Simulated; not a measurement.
C2H7NPb, SMILES C[N](C)[PbH] (connectivity only; charge and spin as stated), neutral, multiplicity 1.

The structure is a stationary point at B3LYP-D3(BJ)/def2-SVP. The def2 effective core potentials stand for the cores of Pb; spin–orbit coupling is left out.

Two levels are set side by side: PBE/def2-SVPD and PBE0/def2-SVPD. Energy differences of separate SCF runs at the same geometry; the states with an electron removed or added have multiplicity 2 and 2. Differences are taken from unrounded values.

```
quantity                            PBE
---------------------------------  ----
vertical ionisation energy (eV)    7.73
vertical electron affinity (eV)    0.26
vertical singlet–triplet gap (eV)  2.34
```

Question: These are the PBE values. What does PBE0 give? (The exact figures need the calculation; the answer reports its results.)

Answer: 
```
quantity                           PBE0  PBE minus PBE0
---------------------------------  ----  --------------
vertical ionisation energy (eV)    7.60            0.13
vertical electron affinity (eV)    0.37           -0.12
vertical singlet–triplet gap (eV)  2.22            0.12
```
